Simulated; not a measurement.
`[SiH3][SiH]1[CH2][AlH]1` + `CSC=O` → `O=CS[SiH3]` + `C[SiH]1[CH2][AlH]1`  (formal exchange of groups at the Si–Si bond)

Isolated molecules relaxed with PBE0-D4/def2-TZVP; ΔE leaves out vibrations. CBS: MP2 limit from def2 TZ/QZ plus the TZ coupled-cluster correction, frozen cores. Functionals use def2-TZVPP. One conformer a species, not always the lowest.

`[SiH3][SiH]1[CH2][AlH]1`:

Z-matrix (Å, degrees):
```
Si
Si 1 2.324
H 1 1.488 2 111.5
H 1 1.491 2 113.3 3 122.6
H 1 1.491 2 107.7 3 -118.5
C 2 1.935 1 111.4 3 162.0
Al 2 2.327 1 115.3 3 103.5
H 2 1.491 1 113.4 3 -63.5
H 6 1.089 2 118.8 1 19.3
H 6 1.097 2 111.8 1 147.6
H 7 1.580 2 164.5 1 -78.8
```

`CSC=O`:

```xyz
8

C     1.149   -0.271    0.161
S     0.057    0.304   -1.142
C    -1.452    0.356   -0.255
O    -1.593    0.065    0.900
H     1.151    0.439    0.988
H     2.146   -0.345   -0.271
H     0.823   -1.246    0.520
H    -2.281    0.697   -0.902
```

`O=CS[SiH3]`:

```xyz
8

O    -0.181   -1.722   -0.503
C    -1.178   -1.057   -0.490
S    -1.249    0.647   -0.035
Si    0.866    0.832    0.375
H    -2.170   -1.455   -0.768
H     1.653    0.572   -0.850
H     1.255   -0.068    1.483
H     1.003    2.251    0.788
```

`C[SiH]1[CH2][AlH]1`:

```xyz
11

C     1.679   -0.399   -0.784
Si    0.378   -0.094    0.530
C    -1.189    0.913    0.102
Al   -1.825   -0.771    0.869
H     2.214    0.527   -1.011
H     1.225   -0.770   -1.704
H     2.406   -1.140   -0.441
H     1.009    0.454    1.768
H    -1.303    1.955    0.399
H    -1.411    0.823   -0.973
H    -3.182   -1.496    1.245
```

CCSD(T)/CBS gives -0.79 eV.

**Question.** Another level gave -0.76 eV. Which?
A. BHLYP/def2-TZVPP
B. B97M-V/def2-TZVPP
C. r2SCAN0-D4/def2-TZVPP
D. HF/def2-TZVPP

**Answer.** C. r2SCAN0-D4 -0.76, B97M-V -0.71, HF/def2-TZVPP -0.84, BHLYP -0.80 eV.

Largest T1 diagnostic among the species: 0.017.

Leaving LDA and LC-ωPBE aside and taking each functional with its dispersion term where it has one, the values, not all of them listed here, spread over 0.20 eV, from ωB97M-V to revPBE-D4. From PBE to PBE0 (25 % exact exchange), in def2-TZVPP and without D4, ΔE moves by −0.05 eV. At CCSD(T), def2-SVP lies +0.06 eV from the extrapolated value and def2-TZVPP +0.00 eV.

CCSD(T)/CBS has its own doubt, a few kJ/mol and more with outer-core shells, so smaller differences from it don't rank the levels.

Wall-clock times of runs on species here (8 to 11 atoms): revPBE-D4/def2-TZVPP single point (4 runs), 1.9 to 3.4 s each; PBE-D4/def2-TZVPP single point (4 runs), 2.3 to 3.9 s each; PBE0-D4/def2-TZVPP single point (4 runs), 2.6 to 5.5 s each; B97M-V/def2-TZVPP single point (4 runs), 8 to 14 s each; PBE0-D4/def2-TZVP relaxation (4 runs), 33 to 51 s each; CCSD(T)/def2-TZVPP single point (4 runs), 55 s to 7.2 min each. They ran on 2 threads of various AMD EPYC and Arm Neoverse processors. The hosts were shared, so the times are rough. The program was a development build.
